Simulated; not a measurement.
Results of a calculation; reference values are marked as such.
Mt, 109 electrons, occupied as [Rn] 5f14 6d7 7s2 (a chosen configuration; the ground configuration is not known). Level of theory: Dirac Kohn-Sham, LDA (Slater exchange, Perdew-Zunger correlation), spin-unpolarised, spherical densities, finite nucleus; open shells fill j = l - 1/2 first; Fermi nuclear charge, rms radius 6.02 fm (estimated from 0.836 A^(1/3) + 0.57 fm) (a radial shooting solver on a logarithmic mesh with Libxc functionals).

Unscreened Slater integrals over Kohn-Sham orbitals (hartree). Large and small components are both included.

integral            value
F0(6d5/2,6d5/2)   0.43673
F2(6d5/2,6d5/2)   0.22441
F4(6d5/2,6d5/2)   0.14736
F0(6d5/2,6d3/2)   0.45647
F2(6d5/2,6d3/2)   0.23469
G2(6d5/2,6d3/2)   0.23335
G4(6d5/2,6d3/2)   0.15381
F0(6d5/2,7s1/2)   0.36989
G2(6d5/2,7s1/2)   0.14390
F0(6d5/2,6p3/2)   0.51814
F2(6d5/2,6p3/2)   0.24407
G1(6d5/2,6p3/2)   0.27312
G3(6d5/2,6p3/2)   0.17014
F0(6d3/2,6d3/2)   0.47913
F2(6d3/2,6d3/2)   0.24890
F0(6d3/2,7s1/2)   0.38042
G2(6d3/2,7s1/2)   0.12950
F0(6d3/2,6p3/2)   0.55234
F2(6d3/2,6p3/2)   0.27327
G1(6d3/2,6p3/2)   0.32361
G3(6d3/2,6p3/2)   0.20141
F0(7s1/2,7s1/2)   0.33388
F0(7s1/2,6p3/2)   0.40855
G1(7s1/2,6p3/2)  0.055608
F0(6p3/2,6p3/2)   0.67666
F2(6p3/2,6p3/2)   0.36985

Time and hardware: the calculation behind this needed 0.27 s of wall time on one thread (processor not recorded).
